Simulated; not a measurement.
Reactions of BH6NO2Si, SMILES `OBN[SiH2]O`.

Gas-phase electronic energies from the program, PBE0-D4/def2-TZVP geometries. CCSD(T)/CBS adds triple-zeta CCSD(T) − MP2 to the extrapolated MP2 energy (def2 sets, frozen cores). This one scheme is used for every species. Double bonds are as drawn, so ΔE can hold a change between cis and trans. Functionals use def2-TZVPP. For Ge outer-core shells are correlated without core-valence functions, which leaves a few kJ/mol of doubt a bond. Scalar relativity is left out up to krypton. Each species was taken in one conformer, which may not be the lowest.

| reaction | r2SCAN-D4 (kJ/mol) |
| --- | --- |
| `OBN[SiH2]O` → `NB(O)O[SiH3]` | -58 |
| `OBN[SiH2]O` + `O/C=[CH]\[AlH2]` → `O/C=C/[SiH2]O` + `OB[NH][AlH2]` | -18 |
| `OBN[SiH2]O` + H₂O → `O[SiH2]O` + `NBO` | -59 |
| `OBN[SiH2]O` + `[CH3][Al]([OH])[OH]` → `O[SiH2][Al]([OH])[OH]` + `CNBO` | 142 |
| `OBN[SiH2]O` + `N[SiH3]` → `O[SiH2]N[SiH3]` + `NBO` | -22 |
| `OBN[SiH2]O` + `[SiH3][Al]([SiH3])[SiH3]` → `O[BH][Al]([SiH3])[SiH3]` + `O[SiH2]N[SiH3]` | 106 |
| `OBN[SiH2]O` + `C[SiH](N)O` → `C[SiH](O)N[SiH2]O` + `NBO` | -27 |
| `OBN[SiH2]O` + `C=C[SiH2]N` → `C=C[SiH2]N[SiH2]O` + `NBO` | -21 |
| `OBN[SiH2]O` + `BC#N` → `BBO` + `N#CN[SiH2]O` | 213 |
| `OBN[SiH2]O` + `C[NH][GeH3]` → `C[N]([GeH3])[SiH2]O` + `NBO` | -21 |

Question: Give the CCSD(T)/CBS values in the same order. (An estimate is asked.)

Answer: Computed: -54, -20, -53, 145, -22, 97, -24, -21, 223, -22 kJ/mol.

Largest T1 diagnostic: 0.015, for `O[BH][Al]([SiH3])[SiH3]`.

Wall-clock times of runs on species here (3 to 15 atoms): PBE0-D4/def2-TZVPP single point (24 runs), 0.2 to 6.5 s each on 2 to 4 threads, plus one NVIDIA H100 GPU for 3 of the runs; PBE0-D4/def2-TZVP vibrational analysis (17 runs), 0.8 s to 5.3 min each on 2 to 4 threads. They ran on various AMD EPYC, Arm Neoverse and Intel Xeon processors (where recorded). Some hosts and some GPUs were shared, so the times are rough. The program was a development build.
